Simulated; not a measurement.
Results of a calculation; reference values are marked as such.
Species: Th3+. Configuration: [Rn] 5f1.

Level of theory: non-relativistic Kohn-Sham, TPSS, spin-polarised, spherical densities, point nucleus; open shells are filled with parallel spins first (spin-orbit coupling, left out, can overturn this in heavy ions); meta-GGA in the generalised Kohn-Sham scheme; relativity is left out, which matters for an element this heavy (a radial shooting solver on a logarithmic mesh with Libxc functionals).

Energy parts (eV):
part                       energy
total                  -662924.10
kinetic                 662788.63
electron-nucleus      -1570897.83
Hartree                 256580.62
exchange-correlation    -11395.51

Orbitals (lengths in bohr, moments of r in powers of bohr; r(90%) holds 90 % of the orbital's charge):
1s down: occ. 1; eigenvalue (eV) -96031.78; r(90%) 0.0298; <r> 0.01680; <1/r> 89.46
1s up: occ. 1; eigenvalue (eV) -96031.78; r(90%) 0.0298; <r> 0.01680; <1/r> 89.46
2s up: occ. 1; eigenvalue (eV) -16584.90; r(90%) 0.108; <r> 0.07038; <1/r> 21.19
2s down: occ. 1; eigenvalue (eV) -16584.90; r(90%) 0.108; <r> 0.07038; <1/r> 21.19
2p down: occ. 3; eigenvalue (eV) -16028.15; r(90%) 0.0957; <r> 0.05938; <1/r> 21.23
2p up: occ. 3; eigenvalue (eV) -16028.15; r(90%) 0.0957; <r> 0.05938; <1/r> 21.23
3s up: occ. 1; eigenvalue (eV) -4158.915; r(90%) 0.256; <r> 0.1755; <1/r> 8.326
3s down: occ. 1; eigenvalue (eV) -4158.809; r(90%) 0.256; <r> 0.1755; <1/r> 8.326
3p up: occ. 3; eigenvalue (eV) -3888.873; r(90%) 0.248; <r> 0.1666; <1/r> 8.285
3p down: occ. 3; eigenvalue (eV) -3888.778; r(90%) 0.248; <r> 0.1666; <1/r> 8.285
3d up: occ. 5; eigenvalue (eV) -3386.310; r(90%) 0.223; <r> 0.1446; <1/r> 8.231
3d down: occ. 5; eigenvalue (eV) -3386.241; r(90%) 0.223; <r> 0.1446; <1/r> 8.232
4s up: occ. 1; eigenvalue (eV) -1049.072; r(90%) 0.536; <r> 0.3763; <1/r> 3.750
4s down: occ. 1; eigenvalue (eV) -1049.044; r(90%) 0.536; <r> 0.3763; <1/r> 3.750
4p up: occ. 3; eigenvalue (eV) -925.4748; r(90%) 0.542; <r> 0.3763; <1/r> 3.670
4p down: occ. 3; eigenvalue (eV) -925.4418; r(90%) 0.542; <r> 0.3763; <1/r> 3.670
4d up: occ. 5; eigenvalue (eV) -696.1321; r(90%) 0.552; <r> 0.3739; <1/r> 3.514
4d down: occ. 5; eigenvalue (eV) -696.0834; r(90%) 0.552; <r> 0.3739; <1/r> 3.513
4f up: occ. 7; eigenvalue (eV) -380.3251; r(90%) 0.563; <r> 0.3638; <1/r> 3.264
4f down: occ. 7; eigenvalue (eV) -380.2335; r(90%) 0.563; <r> 0.3638; <1/r> 3.264
5s up: occ. 1; eigenvalue (eV) -243.3088; r(90%) 1.11; <r> 0.7868; <1/r> 1.712
5s down: occ. 1; eigenvalue (eV) -242.9072; r(90%) 1.11; <r> 0.7863; <1/r> 1.714
5p up: occ. 3; eigenvalue (eV) -196.6217; r(90%) 1.17; <r> 0.8232; <1/r> 1.622
5p down: occ. 3; eigenvalue (eV) -196.1608; r(90%) 1.17; <r> 0.8226; <1/r> 1.624
5d up: occ. 5; eigenvalue (eV) -115.8476; r(90%) 1.34; <r> 0.9250; <1/r> 1.420
5d down: occ. 5; eigenvalue (eV) -115.2652; r(90%) 1.34; <r> 0.9242; <1/r> 1.422
6s up: occ. 1; eigenvalue (eV) -55.2051; r(90%) 2.46; <r> 1.740; <1/r> 0.7380
6s down: occ. 1; eigenvalue (eV) -54.7133; r(90%) 2.46; <r> 1.746; <1/r> 0.7352
6p up: occ. 3; eigenvalue (eV) -42.0345; r(90%) 2.74; <r> 1.929; <1/r> 0.6610
6p down: occ. 3; eigenvalue (eV) -41.6175; r(90%) 2.76; <r> 1.937; <1/r> 0.6578
5f up: occ. 1; eigenvalue (eV) -28.2815; r(90%) 2.22; <r> 1.403; <1/r> 0.9346
5f down: occ. 0; eigenvalue (eV) -27.6250; r(90%) 2.24; <r> 1.411; <1/r> 0.9313
6d up: occ. 0; eigenvalue (eV) -22.7350; r(90%) 3.72; <r> 2.548; <1/r> 0.4960
6d down: occ. 0; eigenvalue (eV) -22.4878; r(90%) 3.74; <r> 2.565; <1/r> 0.4922
7s up: occ. 0; eigenvalue (eV) -18.5160; r(90%) 5.25; <r> 3.762; <1/r> 0.3349
7s down: occ. 0; eigenvalue (eV) -18.3928; r(90%) 5.26; <r> 3.776; <1/r> 0.3336

The highest occupied level is 5f up at -28.281 eV. Virial ratio -V/T = 2.00020. Summed over all electrons, <r^2> = 55.36 bohr^2, which gives a Langevin (diamagnetic) susceptibility term of -43.8 x 10^-6 cm^3/mol. Spin moment in Bohr magnetons: 1. For comparison, the ionisation energy in NIST's Atomic Spectra Database is 28.65 eV (measured). In exact Kohn-Sham theory the highest level is minus the ionisation energy, but local and semilocal functionals leave it too shallow, through self-interaction and a potential that decays too fast; potentials with the right tail come closer. The spin density at the nucleus is -0.1108 e/bohr^3 (1s 0.0004, 2s -0.0226, 3s -0.1690, 4s 0.1242, 5s -0.8093, 6s 0.7655). The electron density at the nucleus is 5.259e+05 e/bohr^3. The density falls to 0.001 e/bohr^3 at r = 3.72 bohr.

Run time: the run behind this took 0.26 s (wall time) on one thread (processor not recorded).
